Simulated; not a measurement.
Reaction (ligand exchange at the Si–C bond): `C[Si](N)([SiH3])Cl` + CH₃OH → `CO[Si](N)([SiH3])Cl` + CH₄

Isolated molecules relaxed with PBE0-D4/def2-TZVP; ΔE leaves out vibrations. CCSD(T)/CBS adds triple-zeta CCSD(T) − MP2 to the extrapolated MP2 energy (def2 sets, frozen cores). This one scheme is used for every species. Functionals use def2-TZVPP. One conformer a species, not always the lowest.

`C[Si](N)([SiH3])Cl`:

```xyz
13

C     0.119   -1.360   -1.225
Si    0.421    0.149   -0.182
N     1.414   -0.290    1.139
Si   -1.500    1.190    0.653
Cl    1.304    1.566   -1.442
H     1.067   -1.770   -1.583
H    -0.398   -2.129   -0.647
H    -0.487   -1.109   -2.098
H     1.612    0.378    1.867
H     2.202   -0.902    0.993
H    -2.298    1.773   -0.458
H    -2.351    0.220    1.397
H    -1.105    2.282    1.586
```

CH₃OH:

Cartesian coordinates in Å:
```
C 0.130 0.227 0.242
O -0.335 -0.200 -1.018
H 0.400 1.279 0.144
H 1.021 -0.324 0.567
H -0.638 0.144 1.021
H -0.577 -1.126 -0.956
```

`CO[Si](N)([SiH3])Cl`:

Z-matrix (Å, degrees):
```
C
O 1 1.414
H 1 1.094 2 110.5
H 1 1.094 2 111.3 3 -121.1
H 1 1.091 2 108.0 3 119.1
Si 2 1.630 1 124.8 3 75.9
Si 6 2.332 2 104.8 1 -178.6
N 6 1.705 2 111.6 1 53.6
Cl 6 2.072 2 110.7 1 -60.9
H 7 1.486 6 111.3 2 54.1
H 7 1.489 6 109.8 2 -66.7
H 7 1.488 6 109.2 2 174.6
H 8 1.006 6 121.1 2 -137.1
H 8 1.007 6 121.9 2 68.1
```

CH₄:

Z-matrix (Å, degrees):
```
C
H 1 1.090
H 1 1.090 2 109.5
H 1 1.090 2 109.5 3 -120.0
H 1 1.090 2 109.5 3 120.0
```

| level | ΔE (kJ/mol) |
| --- | --- |
| B2PLYP | -114.4 |
| r2SCAN | -111.6 |

Question: What does CCSD(T)/CBS give? (Estimate.)

Answer: the program gave: -110.6 kJ/mol. The listed levels differ from it by -3.8, -1.0 kJ/mol.

Largest T1 diagnostic among the species: 0.011.

In def2-TZVPP, CCSD(T) changes the Hartree–Fock value by +9.8 kJ/mol (the triples alone add +0.5 kJ/mol) and MP2 changes it by +7.9 kJ/mol.

CCSD(T)/CBS has its own doubt, a few kJ/mol and more with outer-core shells, so smaller differences from it don't rank the levels.

Wall-clock times of runs on species here (5 to 14 atoms): PBE0-D4/def2-TZVPP single point (4 runs), 0.25 to 3.3 s each on 2 to 4 threads, plus one NVIDIA H100 GPU for one of the runs; CCSD(T)/def2-TZVPP single point (4 runs), 0.55 s to 2.8 min each on 2 to 4 threads, plus one NVIDIA H100 GPU for one of the runs; PBE0-D4/def2-TZVP relaxation (4 runs), 0.85 to 36 s each on 2 to 4 threads, plus one NVIDIA H100 GPU for one of the runs; PBE0-D4/def2-TZVP vibrational analysis (3 runs), 1.7 s to 2.7 min each on 2 to 4 threads. They ran on AMD EPYC 7R13 or Intel Xeon Platinum 8488C (where recorded). Some hosts and some GPUs were shared, and the program was a development build.
